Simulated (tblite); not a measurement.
Compound: C4H10BF2GaO.
Z-matrix (Å and degrees, GFN2-xTB geometry), rows numbered from 1:
```
F 
B   1  1.3093
F   2  1.3219  1  115.21
C   2  1.5882  1  124.70  3   178.25
C   4  1.5577  2  109.88  1   -91.25
C   5  1.5391  4  103.78  2  -103.05
O   6  1.4189  5  105.98  4    12.30
Ga  7  2.1246  6  113.23  5   103.95
C   7  1.4118  6  105.84  5   -36.12
H   4  1.0899  2  112.65  1    32.59
H   5  1.0896  4  111.34  2    16.43
H   5  1.0884  4  111.10  2   137.34
H   6  1.0932  5  113.64  4   130.13
H   6  1.0976  5  110.97  4  -105.90
H   8  1.5551  7  103.39  6   -34.15
H   8  1.5404  7  101.55  6  -164.25
H   8  1.5624  7   92.06  6    78.89
H   9  1.0985  4  111.33  2  -161.10
H   9  1.0912  4  113.89  2   -36.13
```

Method: GFN2-xTB as coded in tblite; computed harmonic values from a numerical Hessian at the method's own geometry, unscaled. This tight-binding method is rough: wavenumbers can miss measured ones by several per cent, in bad cases by 10 to 20. Modes of hydrogen on gallium can be 10 to 20 % off. One conformer, not necessarily the lowest.

Harmonic wavenumbers (cm⁻¹): 31.4, 46.7, 107.4, 126.5, 148.8, 163.3, 207.1, 281.9, 300.3, 354.7, 415.3, 459.3, 469.7, 556.8, 631.3, 657.2, 706.8, 742.8, 754.5, 823.6, 851.4, 946.3, 956.6, 981.4, 1000.3, 1034.3, 1079.0, 1095.8, 1144.1, 1178.5, 1183.6, 1210.0, 1231.8, 1251.4, 1278.5, 1294.9, 1307.0, 1330.0, 1454.7, 1464.7, 1483.7, 1646.4, 1687.8, 1766.6, 2898.3, 2907.9, 2957.5, 2989.7, 2997.4, 3005.3, 3018.5.

A = 1614, B = 887.9, C = 667.5 MHz; mass 192.005 u (most abundant isotopes); point group C1, symmetry number 1.

Problem. Zero-point energy?

Solution. Half the sum of the wavenumbers: 29309 cm⁻¹ = 83.80 kcal/mol.

Problem. Entropy at 298.15 K, 1 bar (ideal gas, RRHO, classical rotation)?

Solution. Translation 41.69, rotation 30.20, vibration 34.27: S = 106.2 cal/(mol K).

Problem. And Cp and H(298.15 K) − H(0)?

Solution. Cp = 41.68 cal/(mol K), of which vibrations give 33.73 (their classical limit is 51 R = 101.3); H(298.15 K) − H(0) = 7.56 kcal/mol without the zero-point energy, 5.19 from vibrations.

Problem. Which modes carry the vibrational entropy at 298.15 K?

Solution. 31.4 cm⁻¹: 5.74; 46.7 cm⁻¹: 4.95; 107.4 cm⁻¹: 3.32; 126.5 cm⁻¹: 3.00; 148.8 cm⁻¹: 2.69; 163.3 cm⁻¹: 2.51 cal/(mol K); the other 45 give 12.07 together.

Problem. What must be added to the electronic energy to get the Gibbs energy at 298.15 K and 1 bar?

Solution. ZPE + [H(298.15 K) − H(0)] − T·S = 83.80 + 7.56 − 31.65 = 59.71 kcal/mol.

Problem. How do the functions run with temperature in this model?

Solution. 
```
T (K)  S (cal/(mol K))  Cp (cal/(mol K))  H − H(0) (kcal/mol)  G − H(0) (kcal/mol)  ln q(vib)
  100             74.4              20.5                 1.42                -6.01       2.46
  200             91.8              31.0                 4.00               -14.36       5.57
  300            106.4              41.9                 7.64               -24.29       8.54
  500            132.6              61.4                18.06               -48.25      14.32
  800            165.8              79.3                39.45               -93.19      22.50
 1000            184.3              86.5                56.07              -128.24      27.52
```

q(vib) and H(0) count from the zero-point level.

Hindered rotation and anharmonicity are outside this model. Other conformers, if any are populated, would add a mixing term that is left out. The structure is chiral; the term R ln 2 for an equal mix with its mirror image is left out.

Run time: the GFN2-xTB harmonic vibrations run behind this (19 atoms in its input) took 0.65 s on one thread of Arm Neoverse V2. The host was shared, so the time is rough.
